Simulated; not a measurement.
Ln(SMe)3: PBE-D4/def2-TZVP single points on relaxed structures, gas phase. Core potentials for Ce, Er, Gd, Ho, Nd, Pr, Tb, no spin–orbit coupling. HOMO and LUMO are taken over both spins. With an open 4f shell the SCF may have ended above the lowest state. The structures are stationary points that may keep the symmetry of their start.

```json
{"species": "Ce(SMe)3 (C3H9CeS3)", "atoms": "16", "state": "doublet", "geometry": "PBE-D4/def2-SVP", "HOMO (eV)": "-3.78", "LUMO (eV)": "-3.26", "gap (eV)": "0.53", "point group (within 0.1 Å)": "–"}
{"species": "Pr(SMe)3 (C3H9PrS3)", "atoms": "16", "state": "triplet", "geometry": "r2SCAN-D4/def2-SVP", "HOMO (eV)": "-4.62", "LUMO (eV)": "-4.03", "gap (eV)": "0.59", "point group (within 0.1 Å)": "–"}
{"species": "Nd(SMe)3 (C3H9NdS3)", "atoms": "16", "state": "quartet", "geometry": "PBE-D4/def2-SVP", "HOMO (eV)": "-5.34", "LUMO (eV)": "-4.25", "gap (eV)": "1.09", "point group (within 0.1 Å)": "–"}
{"species": "Gd(SMe)3 (C3H9GdS3)", "atoms": "16", "state": "octet", "geometry": "PBE-D4/def2-SVP", "HOMO (eV)": "-5.39", "LUMO (eV)": "-3.78", "gap (eV)": "1.61", "point group (within 0.1 Å)": "–"}
{"species": "Tb(SMe)3 (C3H9S3Tb)", "atoms": "16", "state": "septet", "geometry": "r2SCAN-D4/def2-SVP", "HOMO (eV)": "-5.23", "LUMO (eV)": "-4.45", "gap (eV)": "0.78", "point group (within 0.1 Å)": "–"}
```

(1) Estimate the rows for Ho(SMe)3 (C3H9HoS3) (quintet, PBE-D4/def2-SVP geometry); Er(SMe)3 (C3H9ErS3) (quartet, PBE-D4/def2-SVP geometry).

(1) 
```csv
species,atoms,state,geometry,HOMO (eV),LUMO (eV),gap (eV),point group (within 0.1 Å)
Ho(SMe)3 (C3H9HoS3),16,quintet,PBE-D4/def2-SVP,-5.52,-4.77,0.75,–
Er(SMe)3 (C3H9ErS3),16,quartet,PBE-D4/def2-SVP,-5.48,-4.88,0.60,–
```

The gap (eV) runs from 0.53 (Ce(SMe)3) to 1.61 (Gd(SMe)3).

Time and hardware: 22 of the runs behind this (inputs of 16 atoms) took 19 s to 58 min of wall time each (median 2.8 min), on 4 threads of various AMD EPYC, Arm Neoverse and Intel Xeon processors. Among them: PBE-D4/def2-TZVP single point (8 runs), 19 s to 2.6 min each; PBE-D4/def2-SVP relaxation (5 runs), 81 s to 17 min each; r2SCAN-D4/def2-SVP relaxation (2 runs), 18 to 58 min each. Each time covers all that its run computed. The hosts were shared, and the program was a development build.
